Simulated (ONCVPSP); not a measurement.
LDA (Perdew-Wang 92) ONCV dataset for actinium, scalar-relativistic all-electron reference.

```json
{"Element": "Ac (Z = 89)", "Generator": "ONCVPSP 4.0.1", "Type": "optimised norm-conserving Vanderbilt (ONCV)", "Functional": "LDA (Perdew-Wang 92)", "Relativity": "scalar-relativistic", "Frozen core": "[Rn]", "Valence charge": "3", "Reference configuration": "6d2 7s1", "Partial waves": "7s: rc 3.10 bohr, ncon 3, nbas 6, qcut 2.6 1/bohr, 2 projectors, debl 1.9 Ha; p scattering state at 0.02 Ha: rc 3.30 bohr, ncon 4, nbas 7, qcut 2.8 1/bohr, 2 projectors, debl 1.4 Ha; 6d: rc 3.60 bohr, ncon 4, nbas 9, qcut 2.9 1/bohr, 2 projectors, debl 1.2 Ha; f scattering state at 0.05 Ha: rc 2.90 bohr, ncon 4, nbas 9, qcut 4.2 1/bohr, 1 projector", "Local potential": "polynomial inside 2.10 bohr (lpopt 4, dvloc0 0 Ha)", "Core correction": "none"}
```

All-electron outer shells of the reference configuration (LDA (PZ), scalar-relativistic, ld1.x):

```json
{"shell": "6p", "level (eV)": "-19.53", "outermost node (bohr)": "0.95", "outermost maximum (bohr)": "1.75"}
{"shell": "7s", "level (eV)": "-3.82", "outermost node (bohr)": "1.90", "outermost maximum (bohr)": "3.76"}
{"shell": "6d", "level (eV)": "-1.98", "outermost node (bohr)": "1.17", "outermost maximum (bohr)": "2.72"}
```

(1) Does the generator finish with these settings?

## Answers

(1) No. ONCVPSP 4.0.1 stopped with "optimize: ERROR ps0norm > uunorm, code will stop": the continuity conditions at rc already need more norm inside rc than the all-electron wave has, so norm conservation cannot be met. It happened in the p channel.

Time and hardware: the ONCVPSP run behind this lasted 1.1 s of wall time on one thread (processor not recorded).
